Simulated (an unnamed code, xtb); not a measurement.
One start, two levels: CH9NSi2 (intended: SMILES [SiH3]CN[SiH3]), all coordinates scaled by 1.20.

```xyz
13

Si    -1.1228     1.8037    -1.5462
C      0.2074     0.2052    -0.7001
N     -0.3781    -0.2750     0.8828
Si     0.8244    -1.9010     1.6338
H     -0.5366     2.2688    -3.1439
H     -2.7704     1.1864    -1.6790
H     -1.1036     3.2093    -0.4795
H      1.4516     0.6842    -0.6227
H      0.1757    -0.8280    -1.5439
H     -0.2022     0.6851     1.6722
H      0.6746    -3.2936     0.5602
H      2.5145    -1.3998     1.7192
H      0.2654    -2.3454     3.2471
```
Charge 0, spin multiplicity 1.

With GFN2-xTB in xtb 6.7.1 the first stationary point (minimum) lies 7.64 eV below the start; the intended bonds are there; point group C1.

Q: What does B3LYP (VWN5)/def2-TZVP, restricted (unnamed code) give from the same start?

A: The same connectivity: the first stationary point (minimum) lies 7.52 eV below the start; the intended bonds are there; point group C1.
Bonds (Å): Si1–C2 1.894, Si1–H5 1.485, Si1–H6 1.482, Si1–H7 1.486, C2–N3 1.465, C2–H8 1.100, C2–H9 1.095, N3–Si4 1.725, N3–H10 1.009, Si4–H11 1.484, Si4–H12 1.491, Si4–H13 1.482; angles (°): C2–Si1–H5 110.4, C2–Si1–H6 110.7, C2–Si1–H7 108.9, H5–Si1–H6 109.4, H5–Si1–H7 108.8, H6–Si1–H7 108.6, Si1–C2–N3 111.7, Si1–C2–H8 109.8, Si1–C2–H9 107.5, N3–C2–H8 113.0, N3–C2–H9 108.7, H8–C2–H9 105.8, C2–N3–Si4 123.7, C2–N3–H10 113.7 (the first ones only).  Bonds are judged by distance (1.2 times the sum of covalent radii, 1.32 for bridging hydrogen, 1.5 where pieces are held stiffly; atoms across a flat four-ring of two O, N, S or halogen bridges, and doubly bridged s-block atoms, are not joined).
